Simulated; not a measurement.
A set of 12 reactions (ligand exchange), with CCSD(T)/CBS values in kJ/mol:

```json
{"reaction": "`F[C@H]1C[C@@H]1[GeH3]` + `C=C(N)O` → `C=C(N)[O][GeH3]` + `FC1CC1`", "ΔE": "-31.8"}
{"reaction": "`C=[CH][GaH][F]` + H₂S → `[F][GaH][SH]` + `C=C`", "ΔE": "-91.7"}
{"reaction": "`[F][In]([Cl])[N]([SiH3])[SiH3]` + `CC(C)(C)O` → `CC(C)(C)[O][In]([F])[Cl]` + `[SiH3]N[SiH3]`", "ΔE": "1.7"}
{"reaction": "`[CH3][Zn][S][Si](F)(F)F` + `FC(F)(F)[SeH]` → `[CH3][Zn][Se]C(F)(F)F` + `F[Si](F)(F)S`", "ΔE": "2.9"}
{"reaction": "`FC([SiH3])CCl` + `C[O][Al]([OH])[OH]` → `C[O][Al]([OH])[O][SiH3]` + `FCCCl`", "ΔE": "-133.2"}
{"reaction": "`BC(F)[SiH2]F` + `C=CN[SiH3]` → `BN([SiH3])C=C` + `FC[SiH2]F`", "ΔE": "-120.1"}
{"reaction": "`[F][Ge]([SH])([Cl])[Cl]` + H–F → `[F][Ge]([F])([Cl])[Cl]` + H₂S", "ΔE": "-2.1"}
{"reaction": "`B[CH]([GaH2])[SiH2]F` + PH₃ → `F[SiH2]P` + `B[CH2][GaH2]`", "ΔE": "13.1"}
{"reaction": "`[CH3][In]([F])[O][Si](O)(O)O` + CH₃NH₂ → `C[NH][In]([CH3])[F]` + `O[Si](O)(O)O`", "ΔE": "71.6"}
{"reaction": "`[F][Ge]([SH])([Cl])[Cl]` + HCl → `[F][Ge]([Cl])([Cl])[Cl]` + H₂S", "ΔE": "-13.8"}
{"reaction": "`[GeH3][B]1O[SiH2]1` + HCl → `ClB1O[SiH2]1` + GeH₄", "ΔE": "-77.4"}
{"reaction": "`P[Se][SiH2][SeH]` + `PBS` → `PBSP` + `[SeH][SiH2][SeH]`", "ΔE": "15.8"}
```

Calculated with an electronic-structure code (gas phase, PBE0-D4/def2-TZVP geometries, no zero-point term in ΔE). CCSD(T)/CBS adds triple-zeta CCSD(T) − MP2 to the extrapolated MP2 energy (def2 sets, frozen cores). This one scheme is used for every species. Functionals use def2-TZVPP. B3LYP here is the variant with VWN-RPA as its local correlation; programs differ in this. def2 core potentials past Kr. For Ga, Ge, In, Se outer-core shells are correlated without core-valence functions, which leaves a few kJ/mol of doubt a bond. Scalar relativity is left out up to krypton. Each species was taken in one conformer, which may not be the lowest. Close contacts that the SMILES don't draw, and that count in the energies: O···In 2.38 Å in `[CH3][In]([F])[O][Si](O)(O)O`.

Q: Give the mean, mean absolute and largest difference (level minus CCSD(T)/CBS, kJ/mol) for: r2SCAN-D4, PBE0-D4, ωB97X-V, B2PLYP, r2SCAN, B3LYP, HF/def2-TZVPP, MP2/def2-TZVPP, CCSD(T)/def2-TZVPP, HF/def2-QZVPP, MP2/def2-QZVPP, SCS-MP2/def2-QZVPP, MP2/CBS(def2), CCSD/CBS(def2). (An estimate is asked.)

A: the program gave:
```
             level   mean  mean absolute  largest
         r2SCAN-D4   -1.7            5.3     12.6
           PBE0-D4    0.2            4.5      9.6
           ωB97X-V   -2.2            4.3    -11.6
            B2PLYP   -4.6            5.5    -11.1
            r2SCAN   -2.1            5.5     13.3
             B3LYP   -5.7            7.5    -16.9
     HF/def2-TZVPP  -10.4           11.9    -32.6
    MP2/def2-TZVPP   -1.2            2.9     -8.5
CCSD(T)/def2-TZVPP   -1.4            2.4     -7.8
     HF/def2-QZVPP  -10.9           12.3    -34.6
    MP2/def2-QZVPP   -0.6            2.3     -7.8
SCS-MP2/def2-QZVPP   -2.7            3.4     -8.9
     MP2/CBS(def2)    0.2            2.4      7.2
    CCSD/CBS(def2)   -0.9            1.5     -4.6
```

The largest T1 diagnostic in the set is 0.016, for `PBSP` (customary mark 0.02).

CCSD(T)/CBS is a level of theory with its own doubt, and the functionals carry their triple-zeta basis error, so these figures describe this set and don't rank the functionals.

Wall times of runs on species here (2 to 17 atoms): PBE0-D4/def2-TZVPP single point (44 runs), 0.15 to 19 s each on 2 to 4 threads, plus one NVIDIA H100 GPU for 6 of the runs; r2SCAN-D4/def2-TZVPP single point (44 runs), 0.45 to 18 s each on 2 to 4 threads, plus one NVIDIA H100 GPU for 6 of the runs; CCSD(T)/def2-QZVPP single point (11 runs), 0.75 to 34 s each on 2 threads, plus one NVIDIA H100 GPU for 6 of the runs; MP2/def2-QZVPP single point (31 runs), 3.4 to 74 s each on 2 to 4 threads, plus one NVIDIA H100 GPU for 6 of the runs; CCSD(T)/def2-TZVPP single point (42 runs), 0.25 s to 17 min each on 2 to 4 threads, plus one NVIDIA H100 GPU for 10 of the runs; PBE0-D4/def2-TZVP vibrational analysis (36 runs), 1.2 s to 7.7 min each on 2 to 4 threads, plus one NVIDIA H100 GPU for 8 of the runs. They ran on various AMD EPYC, Arm Neoverse and Intel Xeon processors (where recorded). Some hosts and some GPUs were shared, so the times are rough. The program was a development build.
